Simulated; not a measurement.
All-electron atom: Tb2+ in [Xe] 4f8 5d1 (not the ground configuration). All-electron calculation, scalar-relativistic Kohn-Sham, LDA (Slater exchange, Perdew-Wang correlation), spin-polarised, spherical densities, finite nucleus; open shells are filled with parallel spins first (spin-orbit coupling, left out, can overturn this in heavy ions); Fermi nuclear charge, rms radius 5.06 fm. Program: a radial shooting solver on a logarithmic mesh with Libxc functionals.

X-ray form factor f0, the Fourier transform of the density (f0(0) = 63):

| sin(theta)/lambda (1/angstrom) | f0 (electrons) |
|---|---|
| 0.05 | 62.249 |
| 0.1 | 60.173 |
| 0.15 | 57.196 |
| 0.2 | 53.777 |
| 0.25 | 50.278 |
| 0.3 | 46.927 |
| 0.4 | 41.032 |
| 0.5 | 36.215 |
| 0.6 | 32.207 |
| 0.8 | 25.869 |
| 1 | 21.363 |
| 1.25 | 17.752 |
| 1.5 | 15.422 |
| 2 | 11.840 |

The run behind this took 0.26 s of wall time on one thread (processor not recorded).
